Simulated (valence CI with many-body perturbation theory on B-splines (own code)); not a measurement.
## Which ion has this spectrum?

A relativistic CI+MBPT calculation for an atom or ion with 51 electrons gives these levels (cm⁻¹):

| J | Parity | E | g |
| --- | --- | --- | --- |
| 5/2 | odd | 0 | 0.78 |
| 7/2 | odd | 273501 | 0.99 |
| 5/2 | odd | 287297 | 0.91 |
| 3/2 | odd | 295919 | 0.83 |
| 1/2 | odd | 316795 | 0.01 |
| 15/2 | odd | 320709 | 0.98 |
| 9/2 | odd | 333841 | 1.00 |
| 11/2 | odd | 346775 | 0.99 |
| 13/2 | odd | 353319 | 0.98 |
| 7/2 | odd | 374735 | 1.04 |
| 9/2 | odd | 400525 | 1.04 |
| 5/2 | odd | 418281 | 1.20 |
| 11/2 | odd | 432815 | 1.06 |
| 3/2 | odd | 440377 | 1.44 |

The energies are calculated, and their last digits are not significant.

Problem. Which is it?
A. Cn61+
B. Mt58+
C. Ds59+
D. Nh62+

Solution. C. Ds59+, ground level (4f5/2^5) J=5/2.

Run time: the run behind this took 5.5 min (wall time) on one thread of Intel Xeon at 2.3 GHz. The host was shared with other jobs, which can slow a run.
